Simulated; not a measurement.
Reaction (ligand exchange at a B–C bond): `BC1=C(C)S1` + `OC(O)O` → `BOC(O)O` + `CC1=CS1`

Isolated molecules relaxed with PBE0-D4/def2-TZVP; ΔE leaves out vibrations. CBS: MP2 limit from def2 TZ/QZ plus the TZ coupled-cluster correction, frozen cores. Functionals use def2-TZVPP. Each species was taken in one conformer, which may not be the lowest.

```json
{"species": "`BC1=C(C)S1`", "ωB97X-V energy (Eh)": "-540.23794"}
{"species": "`OC(O)O`", "ωB97X-V energy (Eh)": "-266.21952"}
{"species": "`BOC(O)O`", "ωB97X-V energy (Eh)": "-291.69951"}
{"species": "`CC1=CS1`", "ωB97X-V energy (Eh)": "-514.78478"}
```

Task: Work out ΔE.

Result: ΔE = (-291.69951) + (-514.78478) − (-540.23794) − (-266.21952) = -0.02683 Eh = -16.8 kcal/mol. CCSD(T)/CBS gives -15.8 kcal/mol.

Largest T1 diagnostic among the species: 0.018.

From PBE to PBE0 (25 % exact exchange), in def2-TZVPP and without D4, ΔE moves by −3.0 kcal/mol. In def2-TZVPP, CCSD(T) changes the Hartree–Fock value by +3.1 kcal/mol (the triples alone add +1.4 kcal/mol) and MP2 changes it by +3.3 kcal/mol.

Wall-clock times of runs on species here (8 to 10 atoms): PBE0-D4/def2-TZVPP single point (4 runs), 1.2 to 5.5 s each on 2 to 4 threads; PBE0-D4/def2-TZVP vibrational analysis (3 runs), 61 s to 3.8 min each on 2 threads. They ran on various Arm Neoverse and Intel Xeon processors. The hosts were shared with other jobs. The program was a development build.
